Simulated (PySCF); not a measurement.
A species of formula C8H8O2 has this rotational fingerprint, computed with PySCF, PBE0-D3(BJ)/def2-SVP geometry optimisation, gas phase:

* Rotational constants: A = 2912, B = 854.2, C = 744.3 MHz
* Dipole components: |μa| = 0.53 D, |μb| = 1.40 D, |μc| = 0.11 D
* Inertial defect: -86.16 u·Å²
* κ: -0.90

Question: Which candidate fits, each taken in the one conformer that was computed?
A. `[CH3:1][C:2](=[O:3])[c:4]1[cH:5][cH:6][c:7]([OH:8])[cH:9][cH:10]1` with C1–C2–C4–C5 180°, C6–C7–O8–H 0°
B. `[CH:1]#[C:2]/[CH:3]=[CH:4]/[C:5](=[O:6])[C:7](=[CH2:8])[O:9][CH3:10]` with C3–C4–C5–O6 -1°, C4–C5–C7–C8 179°, C5–C7–O9–C10 179°
C. `[O:1]=[C:2]([OH:3])[CH2:4][c:5]1[cH:6][cH:7][cH:8][cH:9][cH:10]1` with O1–C2–O3–H 2°, O1–C2–C4–C5 -89°, C2–C4–C5–C6 80°
D. `[CH3:1][O:2][c:3]1[cH:4][cH:5][c:6]([CH:7]=[O:8])[cH:9][cH:10]1` with C1–O2–C3–C4 -1°, C5–C6–C7–O8 0°
E. `[CH3:1][c:2]1[cH:3][cH:4][cH:5][cH:6][c:7]1[C:8](=[O:9])[OH:10]` with C6–C7–C8–O9 180°, C7–C8–O10–H 180°
F. `[CH3:1][c:2]1[cH:3][cH:4][c:5]([C:6](=[O:7])[OH:8])[cH:9][cH:10]1` with C4–C5–C6–O7 0°, C5–C6–O8–H 180°

Answer: C. It is O=C(O)Cc1ccccc1, an asymmetric top, point group C1. The candidates at the same level (rigid rotor, commonest isotopes):

```json
{"SMILES": "COc1ccc(C=O)cc1", "A (MHz)": "4163", "B (MHz)": "721.0", "C (MHz)": "617.0", "μa (D)": "3.93", "μb (D)": "0.37", "μc (D)": "0.00", "Δ (u·Å²)": "-3.26", "point group": "Cs", "rotor": "near-prolate asymmetric top"}
{"SMILES": "O=C(O)Cc1ccccc1", "A (MHz)": "2912", "B (MHz)": "854.2", "C (MHz)": "744.3", "μa (D)": "0.53", "μb (D)": "1.40", "μc (D)": "0.11", "Δ (u·Å²)": "-86.16", "point group": "C1", "rotor": "asymmetric top"}
{"SMILES": "C#C/C=C/C(=O)C(=C)OC", "A (MHz)": "2684", "B (MHz)": "655.2", "C (MHz)": "528.4", "μa (D)": "1.18", "μb (D)": "2.95", "μc (D)": "0.00", "Δ (u·Å²)": "-3.26", "point group": "Cs", "rotor": "asymmetric top"}
{"SMILES": "Cc1ccccc1C(=O)O", "A (MHz)": "2230", "B (MHz)": "1215", "C (MHz)": "790.4", "μa (D)": "1.00", "μb (D)": "0.96", "μc (D)": "0.01", "Δ (u·Å²)": "-3.08", "point group": "–", "rotor": "asymmetric top"}
{"SMILES": "Cc1ccc(C(=O)O)cc1", "A (MHz)": "3819", "B (MHz)": "788.2", "C (MHz)": "656.0", "μa (D)": "1.80", "μb (D)": "1.42", "μc (D)": "0.07", "Δ (u·Å²)": "-3.18", "point group": "–", "rotor": "near-prolate asymmetric top"}
{"SMILES": "CC(=O)c1ccc(O)cc1", "A (MHz)": "3676", "B (MHz)": "792.0", "C (MHz)": "654.3", "μa (D)": "2.49", "μb (D)": "0.95", "μc (D)": "0.00", "Δ (u·Å²)": "-3.17", "point group": "Cs", "rotor": "near-prolate asymmetric top"}
```

`C#C/C=C/C(=O)C(=C)OC` has C 29 % too low; `CC(=O)c1ccc(O)cc1` has A 26 % too high; `COc1ccc(C=O)cc1` has A 43 % too high; `Cc1ccc(C(=O)O)cc1` has A 31 % too high; `Cc1ccccc1C(=O)O` has B 42 % too high. No structure here is proved a minimum.

Time and hardware: 6 timed runs behind this (PBE0-D3(BJ)/def2-SVP geometry optimisation; inputs of 18 atoms) took 54 s to 3 min of wall time each (median 98 s), on one thread of Arm Neoverse V2 (where recorded). Some hosts were shared with other jobs.
